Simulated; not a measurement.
Values are calculated unless marked as measured or tabulated.
Polarisability of the curium ion Cm+, [Rn] 5f7 7s2, at imaginary frequency. Level of theory: non-relativistic Kohn-Sham, exchange-only LDA, spin-unpolarised, spherical densities, point nucleus; relativity is left out, which matters for an element this heavy (a radial shooting solver on a logarithmic mesh with Libxc functionals). Response by self-consistent Sternheimer equations with the Hartree and adiabatic exchange-only LDA kernel.

| w (hartree) | alpha1(iw) (bohr^3) |
|---|---|
| 0.00266 | 113.9 |
| 0.0143 | 112.8 |
| 0.0360 | 107.2 |
| 0.0697 | 92.41 |
| 0.118 | 69.21 |
| 0.186 | 45.75 |
| 0.280 | 28.60 |
| 0.413 | 18.03 |
| 0.605 | 11.70 |
| 0.892 | 7.638 |
| 1.35 | 4.775 |
| 2.12 | 2.724 |
| 3.59 | 1.342 |
| 6.94 | 0.5065 |
| 17.5 | 0.1142 |

Static values: alpha1 = 113.9 bohr^3 (16.88 angstrom^3; uncoupled 237.3). C6 = 1546, triple-dipole C9 = 124200 atomic units. One-pole (London) frequency 4 C6 / (3 alpha1^2) = 0.159 hartree, against 0.309 for minus the highest occupied eigenvalue. The dipole shielding factor is 0.989, as the force sum rule N/Z = 0.990 demands.

The run behind this took 1.2 s of wall time on one thread (processor not recorded).
